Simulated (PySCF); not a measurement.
# Computed vibrations of Lu(OCH3)3

Lu(OCH3)3 (singlet in the valence; each metal's 4f electrons, 14 of them, lie in its core potential, out of spins and levels). PySCF 2.14.0, RKS B3LYP, Lu lcecp-1-SVP with ECP60, O def2-SVP, C def2-SVP, H def2-SVP; non-relativistic Hamiltonian with scalar-relativistic core potentials where named; density fitting; no spin-orbit coupling. Central differences of gradients.

```xyz
16

Lu    0.0000    0.0000    0.0000
O     2.0144    0.0034    0.0000
C     3.4016   -0.0010    0.0000
H     3.8146    0.5148   -0.8900
H     3.8146    0.5148    0.8900
H     3.8139   -1.0302    0.0000
O    -1.0101    1.7429    0.0000
C    -1.6999    2.9464    0.0000
H    -2.3532    3.0462   -0.8900
H    -2.3532    3.0462    0.8900
H    -1.0147    3.8180    0.0000
O    -1.0043   -1.7462    0.0000
C    -1.7017   -2.9453    0.0000
H    -1.4615   -3.5610   -0.8900
H    -1.4615   -3.5610    0.8900
H    -2.7992   -2.7878    0.0000
```

Run from Python with OMP_NUM_THREADS=4. Where DIIS fails, smearing, a level shift and second-order steps follow.
It took 2.8 min on 4 threads of Arm Neoverse V2 (shared host).

Question: What are the harmonic wavenumbers and infrared intensities?

Answer: Modes are labelled in C3h; negative numbers are unstable modes, those under 60 cm⁻¹ near the noise; a finer grid moves soft modes by up to 10 cm⁻¹.
```csv
cm⁻¹,km/mol,symmetry
-54,–,a''
-54,–,e''
-54,–,e''
28,3.5,a''
50,0.3,e'
50,0.3,e'
102,0.0,a'
160,0.0,e''
160,0.0,e''
182,33.5,e'
182,33.5,e'
204,104.5,a''
430,0.0,a'
441,106.9,e'
441,106.9,e'
1181,0.0,a'
1182,17.8,e'
1182,17.8,e'
1184,0.0,e''
1184,0.0,e''
1184,3.2,a''
1202,686.1,e'
1202,686.1,e'
1240,0.0,a'
1470,1.5,e'
1470,1.5,e'
1470,0.0,a'
1473,2.0,a''
1473,0.0,e''
1473,0.0,e''
1477,58.6,e'
1477,58.6,e'
1482,0.0,a'
2952,254.1,e'
2952,254.1,e'
2956,0.0,a'
3015,0.0,a'
3016,96.6,e'
3016,96.6,e'
3016,0.0,e''
3016,0.0,e''
3016,183.5,a''
```

Question: Is this a minimum?

Answer: Probably not: 3 unstable, though so soft as to be near the noise; the lowest moves the atoms so:
```
Lu   0.00  0.00  0.00
O    0.00  0.00  0.00
C    0.00  0.00  0.01
H    0.01 -0.29 -0.15
H   -0.01  0.29 -0.15
H    0.00  0.00  0.35
O    0.00  0.00  0.00
C    0.00  0.00  0.01
H    0.25  0.15 -0.15
H   -0.25 -0.15 -0.15
H    0.00  0.00  0.35
O    0.00  0.00  0.00
C    0.00  0.00  0.01
H   -0.25  0.14 -0.15
H    0.25 -0.14 -0.15
H    0.00  0.00  0.35
```

An lcecp potential fixes the number of 4f electrons, so in runs with it no electron can move into or out of that shell.
